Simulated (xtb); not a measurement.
xtb was given this input:
```
$ xtb mol.xyz --gfn 0 --chrg -1 --grad --json

# file mol.xyz
9

C     -0.01348128     1.18155902     0.44895058
C      0.00640291    -1.09047136     0.32460397
C      0.75400431     0.06221722    -0.26521490
C     -0.75049844     0.04972316    -0.27751056
H     -0.01520664     2.09591209    -0.26903994
H     -0.00145211    -1.21255464     1.40980063
H      0.01870869    -2.05397794    -0.20208349
H      1.39180994    -0.01229614    -1.15053042
H     -1.37242485    -0.03525157    -1.17312134
```

What is the computed total energy (GFN0-xTB (xtb))?

-12.490611 Ha

What is the computed HOMO-LUMO gap (GFN0-xTB)?

5.10 eV

What is the computed partial charges in atom order (GFN0-xTB)?

C1 -0.40, C2 -0.22, C3 -0.03, C4 -0.03, H5 -0.01, H6 -0.04, H7 -0.07, H8 -0.10, H9 -0.10
